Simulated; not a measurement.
Basis sets compared for WCp(C6H6) (C₁₁H₁₁W). Total charge 0; doublet. Geometry PBE-D4/def2-SVP. The program on 4 threads of Intel Xeon on a shared host; times are rough, and most runs start from earlier orbitals.

```xyz
23

W     0.0176    0.0172   -0.0023
C     0.7145    2.0132   -0.9573
C     1.8237    1.0964   -0.9785
C     2.1719    0.7885    0.3836
C     1.2771    1.5138    1.2462
C     0.3770    2.2712    0.4177
H     0.2272    2.4554   -1.8348
H     2.3296    0.7175   -1.8748
H     2.9898    0.1333    0.7075
H     1.2934    1.5080    2.3430
H    -0.4133    2.9444    0.7718
C    -2.1653   -0.4014    0.2791
C    -1.8128   -0.6786   -1.0917
C    -0.7285   -1.5806   -1.3886
C     0.0039   -2.2057   -0.3161
C    -0.3493   -1.9299    1.0533
C    -1.4330   -1.0286    1.3513
H    -2.9672    0.3145    0.5069
H    -2.3457   -0.1720   -1.9084
H    -0.4317   -1.7594   -2.4315
H     0.8584   -2.8586   -0.5423
H     0.2375   -2.3726    1.8704
H    -1.6749   -0.7861    2.3956
```

In the def2 sets W takes a core potential; there is no spin–orbit coupling.

| level | functions | energy (Eh) | HOMO (eV) | LUMO (eV) | wall time |
| --- | --- | --- | --- | --- | --- |
| PBE-D4/def2-SVP | 241 | -492.1056 | -3.89 | -2.81 | 17 s |
| PBE0-D4/def2-SVP | 241 | -492.1010 | -4.87 | -1.63 | 37 s |

(1) Estimate the rows for PBE-D4/def2-TZVP (with forces), PBE0-D4/def2-TZVP.

Results:

(1) 
```json
{"level": "PBE-D4/def2-TZVP (with forces)", "functions": "447", "energy (Eh)": "-492.5690", "HOMO (eV)": "-3.86", "LUMO (eV)": "-2.80", "wall time": "44 s"}
{"level": "PBE0-D4/def2-TZVP", "functions": "447", "energy (Eh)": "-492.5627", "HOMO (eV)": "-4.80", "LUMO (eV)": "-1.59", "wall time": "86 s"}
```
